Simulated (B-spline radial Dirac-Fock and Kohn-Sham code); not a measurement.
**EELS cross sections of the Pb M4 edge**

System: neutral lead in the configuration 1s2 2s2 2p6 3s2 3p6 3d10 4s2 4p6 4d10 4f14 5s2 5p6 5d10 6s2 6p2. Calculated with a radial finite-basis atomic code, using the first Born approximation with generalised oscillator strengths from a Dirac-Hartree-Slater potential (longitudinal and transverse terms; continuum final states only, so no white lines or fine structure). The edge is taken at 2586.0 eV (tabulated value).

Generalised oscillator strength df/dE of the whole subshell in 10⁻³ per eV, against momentum transfer:

```
q (1/a₀)  1 eV above  15 eV above  100 eV above  300 eV above
  0.0400      0.0667         1.13          2.44          2.05
  0.0527      0.0667         1.13          2.44          2.05
  0.0695      0.0667         1.13          2.44          2.05
  0.0916      0.0668         1.13          2.44          2.05
   0.121      0.0668         1.13          2.44          2.05
   0.159      0.0668         1.13          2.44          2.05
   0.210      0.0668         1.13          2.44          2.05
   0.277      0.0669         1.13          2.44          2.05
   0.365      0.0670         1.13          2.44          2.05
   0.481      0.0671         1.13          2.44          2.05
   0.634      0.0674         1.13          2.43          2.04
   0.836      0.0680         1.13          2.42          2.04
    1.10      0.0688         1.12          2.41          2.03
    1.45      0.0703         1.11          2.39          2.02
    1.91      0.0729         1.10          2.35          2.00
    2.52      0.0771         1.07          2.28          1.97
    3.33      0.0837         1.02          2.18          1.90
    4.39      0.0934        0.951          2.00          1.79
    5.78       0.105        0.838          1.72          1.60
    7.62       0.114        0.677          1.33          1.29
    10.0       0.110        0.473         0.865         0.885
    13.2      0.0849        0.264         0.438         0.467
    17.5      0.0486        0.112         0.171         0.186
    23.0      0.0225       0.0415        0.0616        0.0666
    30.3     0.00895       0.0151        0.0216        0.0236
    40.0     0.00229      0.00410       0.00542       0.00598
```

As q goes to zero the values tend to the optical oscillator strength. At 300 eV above the edge the largest value on this grid is at q = 0.0400 per a₀; a free electron at rest would take up the loss of 2886 eV at q = 14.6 per a₀, where the Bethe ridge forms once the loss is well above the edge energy.
